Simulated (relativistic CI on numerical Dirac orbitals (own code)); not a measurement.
# Energy levels of Ds⁴³⁺

These numbers are calculated, not measured: Dirac-Coulomb-Breit CI, separate exchange-only KLI orbitals for each configuration, QED by a radiative potential, unscaled Slater integrals (own radial code, finite nucleus).

Configuration list (outside the closed core [Kr] 4d10): 4f14.5s2.5p5, 4f14.5s.5p6, 4f14.5s2.5p4.5d, 4f14.5s2.5p4.5f, 4f14.5s.5p5.5d, 4f14.5s2.5p4.5g, 4f14.5s.5p5.5f, 4f14.5s2.5p3.5d.5f, 4f14.5s.5p5.5g, 4f14.5s2.5p4.6s, 4f13.5s2.5p6, 4f14.5p6.5d, 4f14.5s.5p4.5d2. Double excitations out of closed p, d and f shells are left out; levels of such configurations are missing from the list, as are those of other unlisted configurations, and high levels can miss mixing partners.

The lowest level is 4f14.5s2.5p5 2P°_3/2, with 100 % of that term; Hund's rules for 4f14.5s2.5p5 give 2P° with J = 3/2, in agreement.

```tsv
No.	Configuration	Term	J	E (eV)	%	Next component (%)	Lifetime (s)
1	4f14.5s2.5p5	2P°	3/2	0.000	100		
2	5p4(3P).5d	4D	3/2	155.306	34	33 2D	1.29e-10
3	5p4(3P).5d	4D	5/2	158.199	36	25 2F	6.89e-11
4	5p4(3P).5d	4P	1/2	158.498	50	27 2P	1.20e-11
5	5p4(3P).5d	2F	7/2	159.677	36	29 2G	6.36e-03
6	5p4(1S).5d	2D	3/2	167.634	66	18 4F	1.20e-10
7	5p4(1D).5d	2F	7/2	194.537	49	41 4D	3.22e-06
8	5p4(3P).5d	4F	9/2	195.496	67	32 2G	3.74e-06
9	5p4(3P).5d	2P	1/2	199.414	59	22 2S	2.70e-12
10	5p4(1S).5d	2D	5/2	206.937	55	21 4P	1.61e-10
11	5p4(3P).5d	2P	3/2	212.584	43	33 2D	7.24e-13
12	5p4(3P).5d	2D	5/2	216.280	61	16 4D	5.09e-13
13	4f14.5s2.5p5	2P°	1/2	231.152	100		5.72e-09
14	4f14.5s.5p6	2S	1/2	343.233	91	4 4f14.5s2.5p4.5d 4P	2.96e-13
15	5p4(3P).5d	4D	1/2	382.366	81	15 2P	1.22e-11
16	5p4(3P).5d	4F	3/2	386.687	34	32 4D	5.43e-11
17	5p4(3P).5d	4F	5/2	389.529	49	37 2F	6.30e-12
18	5p4(1D).5d	2G	7/2	390.545	59	25 2F	1.07e-08
19	5p4(1D).5f	2F°	5/2	402.023	41	39 4F°	7.87e-13
20	5p4(1D).5f	2D°	3/2	403.458	40	35 4D°	7.77e-13
21	5p4(3P).5d	2D	5/2	403.501	45	29 2F	1.33e-13
22	5p4(1D).5d	2S	1/2	403.827	33	31 2P	9.65e-14
23	5p4(1D).5d	2P	3/2	404.074	40	28 2D	1.38e-13
24	5p4(3P).5f	4F°	7/2	404.899	41	23 2G°	7.20e-13
25	5p4(3P).5f	4D°	1/2	406.096	66	33 2P°	7.69e-13
26	5p4(3P).5f	2G°	9/2	406.839	35	30 4G°	6.21e-13
27	5p4(1S).5f	2F°	5/2	414.110	58	18 4D°	7.00e-13
28	5p4(1D).5f	2G°	9/2	414.218	51	39 4F°	8.84e-13
29	5p4(3P).5f	4G°	11/2	415.316	67	33 2H°	8.17e-13
30	5p4(3P).5f	2D°	3/2	418.803	46	31 2P°	1.00e-12
31	5p4(3P).5f	2F°	7/2	422.701	57	21 2G°	9.43e-13
32	5p4(3P).5d	4D	7/2	423.433	46	38 4F	7.60e-09
33	5p4(3P).5f	2D°	5/2	424.506	47	33 2F°	9.27e-13
34	5p4(1S).5f	2F°	7/2	426.437	64	14 4D°	8.83e-13
35	5p4(3P).5d	2P	3/2	426.570	50	20 4P	4.84e-11
36	5p4(3P).5d	2F	5/2	428.201	46	18 4P	5.43e-09
37	5p4(1D).5d	2G	9/2	428.454	67	32 4F	1.05e-08
38	5p4(1D).5d	2D	5/2	430.750	51	32 4P	1.59e-10
39	5p4(1D).5d	2F	7/2	434.002	74	14 4F	9.92e-09
40	5p4(3P).5d	2D	3/2	448.985	65	16 2P	4.39e-13
41	5p4(3P).5d	2P	1/2	452.620	65	31 2S	3.40e-13
42	4f14.5s.5p5.5d	4P°	1/2	497.999	90	8 4D°	3.69e-13
43	5p4(3P).6s	4P	5/2	498.786	68	32 2D	8.13e-13
44	5p4(3P).6s	2P	3/2	501.591	56	32 2D	1.31e-13
45	4f14.5s.5p5.5d	4P°	3/2	502.898	55	35 4D°	3.42e-13
```

Energies count from the lowest computed level; ° marks odd parity; lifetimes are radiative, by E1, M1, E2, M2, E3 decay to levels of this space only. Percentages are summed over parent terms; the parents shown are those of the largest component, closed shells are left out there.

The mean weight of the leading LS term, summed over parents, in these 45 levels is 56 %, and that of the leading jj configuration (from the same eigenvectors) 97 %, so jj coupling describes them better and the LS labels are nominal.

At this charge energies of transitions that change n are usually good to better than 1 %, and those within a shell (Δn = 0) to a few per cent.

LS names give the leading component of a level, which can be under half, so a name can repeat, a term be missing and a line seem to break the LS rules.

The run behind this took 1.9 s of wall time on one thread of Arm Neoverse N1. The host was shared with other jobs, which can slow a run.
